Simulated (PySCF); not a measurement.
**NQR parameters of Au(SPMe3)Cl (C[P+](C)(C)[S-]->[Au][Cl], C3H9AuClPS)**

Geometry (Å), atoms numbered from 1 in this order:
```xyz
16

Au   -0.9162   -1.6911   -2.3701
S    -1.1464   -1.9036   -0.0505
P    -0.1427   -0.2063    0.3598
C    -0.9250    1.2777   -0.3177
C    -0.0750    0.0076    2.1566
C     1.5691   -0.2145   -0.2269
H    -0.3722    2.1793   -0.0133
H    -1.9606    1.3274    0.0463
H    -0.9401    1.1940   -1.4139
H     0.4694    0.9265    2.4192
H    -1.1002    0.0565    2.5498
H     0.4307   -0.8627    2.5982
H     1.5625   -0.2904   -1.3241
H     2.0765   -1.0988    0.1830
H     2.0901    0.7020    0.0884
Cl   -0.6543   -1.4373   -4.6184
```

Calculated values (PySCF 2.14 with density-fitted X2C routines): field gradients with picture change, PBE0/pcSseg-1 (x2c-TZVPall-2c with s functions decontracted on Au, pcSseg-1 with s functions decontracted on Cl, pcSseg-1 with s functions decontracted on S, pcSseg-1 with s functions decontracted on P), 2c X2C, spin–orbit coupling included (SNSO), no solvent, Gaussian nuclear model, PBE0-D3(BJ)/def2-SVP geometry.

Quadrupole moments (barn): 197Au 0.547, 35Cl -0.08165, 33S -0.0678. Density functionals give field gradients at transition metals only roughly, most of all for d10 centres.

Q: Give Vzz, the asymmetry η and eQq/h.

A: 
```
nucleus  atoms  Vzz (au)     η  eQq/h (MHz)
  197Au    Au1    -4.989  0.29       -641.2
   35Cl   Cl16     2.277  0.06        -43.7
    33S     S2     2.200  0.77        -35.0
```

Q: Where would the pure NQR of 197Au at Au1 lie?

A: I = 3/2: ν = ½|eQq/h|(1 + η²/3)^½ = 325 MHz, an estimate for the free molecule; solids mostly lie some per cent lower.

Q: What do the heavy atoms' gradients become without picture change?

A: 
| atoms | with picture change | without |
| --- | --- | --- |
| Au1 | -4.989 | -7.560 |

Vzz in au. Without picture change the untransformed operator acts on decoupled orbitals, whose amplitude near the nucleus is too large.

The PySCF run behind this (16 atoms in its input) took 15 min of wall time on one thread of Arm Neoverse V2, with a peak memory of 2.4 GiB. The host was shared, so the time is rough.
